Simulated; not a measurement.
Reactions of BH$_{7}$N$_{2}$OSi (`N[SiH2]B(N)O`).

Computed with an electronic-structure code on PBE0-D4/def2-TZVP structures; ΔE is electronic, products minus reactants. CBS: MP2 limit from def2 TZ/QZ plus the TZ coupled-cluster correction, frozen cores. This one scheme is used for every species. No spin–orbit coupling; open shells (•) take unrestricted orbitals. def2 core potentials past Kr. For Ge, Sn outer-core shells are correlated without core-valence functions, which leaves a few kJ/mol of doubt a bond. Scalar relativity is left out up to krypton. One conformer a species, not always the lowest.

**Question.** Order these by ΔE at CCSD(T)/CBS, lowest first. (An estimate is asked.)
A. `N[SiH2]B(N)O` → `NBO` + `N[SiH]`
B. `N[SiH2]B(N)O` + H₂ → `NBO` + `N[SiH3]`
C. `N[SiH2]B(N)O` + `B[S][GeH3]` → `N[SiH2][S][GeH3]` + `BB(N)O`
D. `N[SiH2]B(N)O` + HCl → `N[SiH2]B(O)Cl` + NH₃
E. `N[SiH2]B(N)O` + `O=[CH][SnH3]` → `NB(O)C=O` + `N[SiH2][SnH3]`
F. `N[SiH2]B(N)O` → `N[B]O`• + `N[SiH2]`•
G. `N[SiH2]B(N)O` + `CC` → `CCB(N)O` + `N[SiH3]`
H. `N[SiH2]B(N)O` + `C[SiH](N)N` → `C[SiH](N)[SiH2]N` + `NB(N)O`

**Answer.** E (-17.9 kcal/mol), B (-10.1 kcal/mol), H (-4.4 kcal/mol), G (-2.5 kcal/mol), D (+4.3 kcal/mol), C (+7.6 kcal/mol), A (+31.0 kcal/mol), F (+88.8 kcal/mol).

Largest T1 diagnostic: 0.016, for `O=[CH][SnH3]`.

Wall-clock times of runs on species here: PBE0-D4/def2-TZVP vibrational analysis (19 runs), 0.15 s to 6.4 min each. They ran on 2 to 4 threads of various AMD EPYC, Arm Neoverse and Intel Xeon processors (where recorded). Some shared hosts; development build.
